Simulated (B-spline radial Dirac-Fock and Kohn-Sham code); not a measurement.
Level of theory: ΔSCF Dirac-Fock with Breit, self-energy and vacuum polarisation, finite nucleus, configuration average; a radial atomic solver. Free neutral atoms.

Q: Order these X-ray lines by photon energy, lowest first.
A. Yb Lγ3
B. Md Lγ2
C. U Lβ4
D. Am Lℓ
E. Ac Lα2
F. Rn Lα2

A: A (10143.7 eV), F (11596.6 eV), D (12369.7 eV), E (12498.6 eV), C (16575.1 eV), B (26571.0 eV).

Q: Order these X-ray lines by photon energy, lowest first.
A. Mg Kα2
B. As Lβ6
C. Ni Lβ3
D. Se Lβ1
E. Lu Mζ1
F. Fe Lγ5

A: F (727.7 eV), C (944.3 eV), E (1225.6 eV), A (1254.3 eV), B (1314.0 eV), D (1421.4 eV).

Q: Order these X-ray lines by photon energy, lowest first.
A. Pa Lα1
B. Cm Lβ6
C. Nb Kα2
D. Np Lβ1
E. Po Lα2
F. Es Lα2

A: E (11014.6 eV), A (13287.3 eV), F (15763.8 eV), C (16519.5 eV), B (17278.1 eV), D (17748.4 eV).

Values without a named source are computed, but for edge energies of neutral atoms, which are taken from tables.
